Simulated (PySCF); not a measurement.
Isomers of C7H8N2O.

All values: PBE0/pcSseg-1 (PySCF) at GFN2-xTB geometries, gas phase, one conformer each.

(1) Rank by HOMO–LUMO gap, lowest first.
A. `[CH3:1][C@@:2]1([C:3]([NH2:4])=[O:5])[CH:6]=[C:7]1[CH2:8][C:9]#[N:10]` with C1–C2–C3–N4 9°, C2–C3–N4–H -179° and 0°, C6–C7–C8–C9 132°
B. `[CH2:1]=[CH:2][c:3]1[n:4][n:5][c:6]([CH:7]2[CH2:8][CH2:9]2)[o:10]1` with C1–C2–C3–N4 2°, N5–C6–C7–C8 -36°
C. `[CH3:1][C:2](=[O:3])[c:4]1[cH:5][cH:6][c:7]([CH3:8])[n:9][n:10]1` with C1–C2–C4–C5 180°
D. `[CH2:1]=[CH:2][CH2:3][n:4]1[n:5][cH:6][cH:7][c:8]1[CH:9]=[O:10]` with C1–C2–C3–N4 120°, C2–C3–N4–N5 91°, C7–C8–C9–O10 177°
E. `[CH3:1][C:2](=[O:3])[c:4]1[cH:5][cH:6][n:7][n:8][c:9]1[CH3:10]` with C1–C2–C4–C5 32°

(2) Rank by the lowest IAO charge on any atom, highest value first.
A. `[CH3:1][C:2](=[O:3])[c:4]1[cH:5][cH:6][c:7]([CH3:8])[n:9][n:10]1` with C1–C2–C4–C5 180°
B. `[O:1]=[CH:2][c:3]1[cH:4][cH:5][n:6][n:7]1[CH:8]1[CH2:9][CH2:10]1` with O1–C2–C3–C4 180°, N6–N7–C8–C9 -34°
C. `[CH2:1]=[CH:2][c:3]1[n:4][n:5][c:6]([CH:7]2[CH2:8][CH2:9]2)[o:10]1` with C1–C2–C3–N4 2°, N5–C6–C7–C8 -36°
D. `[CH3:1][C@@:2]1([C:3]([NH2:4])=[O:5])[CH:6]=[C:7]1[CH2:8][C:9]#[N:10]` with C1–C2–C3–N4 9°, C2–C3–N4–H -179° and 0°, C6–C7–C8–C9 132°

(3) Rank by the highest Hirshfeld charge on any atom, lowest value first.
A. `[CH2:1]=[CH:2][c:3]1[n:4][n:5][c:6]([CH:7]2[CH2:8][CH2:9]2)[o:10]1` with C1–C2–C3–N4 2°, N5–C6–C7–C8 -36°
B. `[O:1]=[CH:2][c:3]1[cH:4][cH:5][n:6][n:7]1[CH:8]1[CH2:9][CH2:10]1` with O1–C2–C3–C4 180°, N6–N7–C8–C9 -34°
C. `[CH3:1][C@@:2]1([C:3]([NH2:4])=[O:5])[CH:6]=[C:7]1[CH2:8][C:9]#[N:10]` with C1–C2–C3–N4 9°, C2–C3–N4–H -179° and 0°, C6–C7–C8–C9 132°
D. `[CH3:1][C:2](=[O:3])[c:4]1[cH:5][n:6][n:7][cH:8][c:9]1[CH3:10]` with C1–C2–C4–C5 27°
E. `[CH3:1][C:2](=[O:3])/[N:4]=[C:5]([CH3:6])/[CH:7]=[CH:8]\[C:9]#[N:10]` with C1–C2–N4–C5 115°, N4–C5–C7–C8 17°

## Answers

(1) E (4.37 eV), C (4.81 eV), B (5.44 eV), D (5.81 eV), A (6.87 eV).

(2) C (-0.275 e), B (-0.411 e), A (-0.476 e), D (-0.526 e).

(3) B (+0.113 e), A (+0.132 e), C (+0.157 e), D (+0.170 e), E (+0.186 e).

All values together:

| SMILES | μ (D) | HOMO (eV) | LUMO (eV) | lowest IAO charge (e) | highest IAO charge (e) | lowest Hirshfeld charge (e) | highest Hirshfeld charge (e) |
| --- | --- | --- | --- | --- | --- | --- | --- |
| C[C@@]1(C(N)=O)C=C1CC#N | 2.83 | -7.33 | -0.46 | -0.526 (O) | +0.421 (C) | -0.314 (O) | +0.157 (C) |
| C=Cc1nnc(C2CC2)o1 | 3.05 | -6.82 | -1.38 | -0.275 (C) | +0.293 (C) | -0.151 (N) | +0.132 (C) |
| CC(=O)/N=C(C)/C=C\C#N | 5.96 | -7.24 | -2.76 | -0.478 (C) | +0.449 (C) | -0.276 (O) | +0.186 (C) |
| CC(=O)c1cc(C)cnn1 | 3.28 | -6.91 | -2.13 | -0.476 (C) | +0.384 (C) | -0.227 (O) | +0.164 (C) |
| O=Cc1ccnn1C1CC1 | 1.44 | -7.28 | -1.84 | -0.411 (O) | +0.234 (C) | -0.221 (O) | +0.113 (C) |
| C[C@@H]1C=C(C#N)CN1C=O | 0.92 | -7.48 | -1.77 | -0.486 (O) | +0.301 (C) | -0.279 (O) | +0.132 (C) |
| C=CCn1nccc1C=O | 1.42 | -7.64 | -1.82 | -0.413 (O) | +0.235 (C) | -0.216 (O) | +0.113 (C) |
| CC(=O)c1cnncc1C | 2.57 | -6.80 | -2.38 | -0.480 (C) | +0.381 (C) | -0.206 (O) | +0.170 (C) |
| CC(=O)c1ccc(C)nn1 | 3.15 | -6.91 | -2.10 | -0.476 (C) | +0.382 (C) | -0.229 (O) | +0.162 (C) |
| CC(=O)c1ccnnc1C | 4.33 | -6.75 | -2.38 | -0.480 (C) | +0.382 (C) | -0.203 (O) | +0.171 (C) |

Conformers: `[CH3:1][C@@:2]1([C:3]([NH2:4])=[O:5])[CH:6]=[C:7]1[CH2:8][C:9]#[N:10]` with C1–C2–C3–N4 9°, C2–C3–N4–H -179° and 0°, C6–C7–C8–C9 132°; `[CH2:1]=[CH:2][c:3]1[n:4][n:5][c:6]([CH:7]2[CH2:8][CH2:9]2)[o:10]1` with C1–C2–C3–N4 2°, N5–C6–C7–C8 -36°; `[CH3:1][C:2](=[O:3])/[N:4]=[C:5]([CH3:6])/[CH:7]=[CH:8]\[C:9]#[N:10]` with C1–C2–N4–C5 115°, N4–C5–C7–C8 17°; `[CH3:1][C:2](=[O:3])[c:4]1[cH:5][c:6]([CH3:7])[cH:8][n:9][n:10]1` with C1–C2–C4–C5 180°; `[O:1]=[CH:2][c:3]1[cH:4][cH:5][n:6][n:7]1[CH:8]1[CH2:9][CH2:10]1` with O1–C2–C3–C4 180°, N6–N7–C8–C9 -34°; `[CH3:1][C@@H:2]1[CH:3]=[C:4]([C:5]#[N:6])[CH2:7][N:8]1[CH:9]=[O:10]` with C7–N8–C9–O10 177°; `[CH2:1]=[CH:2][CH2:3][n:4]1[n:5][cH:6][cH:7][c:8]1[CH:9]=[O:10]` with C1–C2–C3–N4 120°, C2–C3–N4–N5 91°, C7–C8–C9–O10 177°; `[CH3:1][C:2](=[O:3])[c:4]1[cH:5][n:6][n:7][cH:8][c:9]1[CH3:10]` with C1–C2–C4–C5 27°; `[CH3:1][C:2](=[O:3])[c:4]1[cH:5][cH:6][c:7]([CH3:8])[n:9][n:10]1` with C1–C2–C4–C5 180°; `[CH3:1][C:2](=[O:3])[c:4]1[cH:5][cH:6][n:7][n:8][c:9]1[CH3:10]` with C1–C2–C4–C5 32°.

Timing: 10 timed runs behind this (PBE0/pcSseg-1 NMR shielding; inputs of 18 atoms) needed 32 s to 2.2 min of wall time each (median 44 s), on one thread of various AMD EPYC and Arm Neoverse processors (where recorded). Some hosts were shared with other jobs.
